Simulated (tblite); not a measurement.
C₂H₄BrFSi.
Atom-mapped SMILES: `[F:1][SiH2:2]/[CH:3]=[CH:4]/[Br:5]` (hydrogens: H6, H7 on Si2; H8 on C3; H9 on C4)

Computed with GFN2-xTB (tblite), gas phase: L-BFGS steps from a force-field or distance-geometry start until the largest atomic force falls under 0.01 eV/Å.

Step 8: E = -459.7850 eV
```
atom  x, y, z in Å  |  force x, y, z in eV/Å
F1     -1.5767   -1.4536   -0.0410   -0.002   0.050   0.003
Si2    -1.3998    0.1435    0.0590    0.000   0.026   0.017
C3      0.4467    0.4904    0.0120    0.031   0.040   0.029
C4      1.3899   -0.4295   -0.0802   -0.056  -0.013  -0.043
Br5     3.2463   -0.0211   -0.1252   -0.030  -0.032   0.007
H6     -1.9747    0.5367    1.3414    0.030  -0.058  -0.083
H7     -2.0647    0.7013   -1.1125    0.022  -0.060   0.053
H8      0.7527    1.5235    0.0740   -0.014   0.117   0.005
H9      1.1938   -1.4852   -0.1526    0.020  -0.070   0.012
```

Step 9: E = -459.7860 eV
```
atom  x, y, z in Å  |  force x, y, z in eV/Å
F1     -1.5784   -1.4520   -0.0410    0.009   0.054   0.004
Si2    -1.3987    0.1452    0.0596    0.036   0.004  -0.009
C3      0.4499    0.4927    0.0130   -0.059   0.040   0.022
C4      1.3896   -0.4302   -0.0815   -0.055   0.017  -0.027
Br5     3.2433   -0.0226   -0.1249    0.029  -0.027   0.002
H6     -1.9751    0.5334    1.3407    0.021  -0.041  -0.054
H7     -2.0656    0.6981   -1.1128    0.024  -0.049   0.049
H8      0.7544    1.5273    0.0740   -0.004   0.077   0.005
H9      1.1941   -1.4858   -0.1522   -0.001  -0.076   0.008
```

Step 10: E = -459.7869 eV
```
atom  x, y, z in Å  |  force x, y, z in eV/Å
F1     -1.5799   -1.4495   -0.0409    0.018   0.034   0.002
Si2    -1.3972    0.1469    0.0599    0.058  -0.010  -0.025
C3      0.4518    0.4959    0.0142   -0.079   0.025   0.009
C4      1.3881   -0.4308   -0.0831   -0.049   0.042  -0.009
Br5     3.2415   -0.0244   -0.1247    0.051  -0.027  -0.002
H6     -1.9752    0.5295    1.3391    0.006  -0.019  -0.010
H7     -2.0659    0.6940   -1.1122    0.016  -0.027   0.026
H8      0.7560    1.5318    0.0741   -0.001   0.026   0.004
H9      1.1943   -1.4874   -0.1517   -0.020  -0.043   0.006
```

**Question.** Estimate the geometry and energy of step 11. (The exact step hangs on the optimiser's Hessian estimate; all steps are aligned on step 10, rigid shifts and turns removed.)

**Answer.** E = -459.7873 eV, largest force 0.049 eV/Å
```
atom  x, y, z in Å  |  force x, y, z in eV/Å
F1     -1.5808   -1.4474   -0.0408    0.024   0.005   0.000
Si2    -1.3957    0.1480    0.0598    0.043  -0.011  -0.019
C3      0.4519    0.4984    0.0150   -0.046   0.018  -0.001
C4      1.3862   -0.4304   -0.0840   -0.025   0.031   0.000
Br5     3.2416   -0.0260   -0.1246    0.033  -0.029  -0.004
H6     -1.9753    0.5265    1.3382   -0.001  -0.005   0.012
H7     -2.0660    0.6908   -1.1116    0.006  -0.009   0.002
H8      0.7575    1.5348    0.0741   -0.006  -0.003   0.004
H9      1.1939   -1.4887   -0.1513   -0.027   0.004   0.005
```

The energy changes by -0.0004 eV. The first-order estimate −F·Δx gives -0.0007 eV and the mean of the old and new forces, exact on a quadratic surface, -0.0004 eV. The step makes an angle of 56° with the force vector and moves no atom by more than 0.003 Å.

What follows is the cost of the whole relaxation. Time: 0.14 s. Hardware: one thread of an Arm Neoverse V1, no GPU, shared host with 32 logical CPUs at a one-minute load of 4.9.
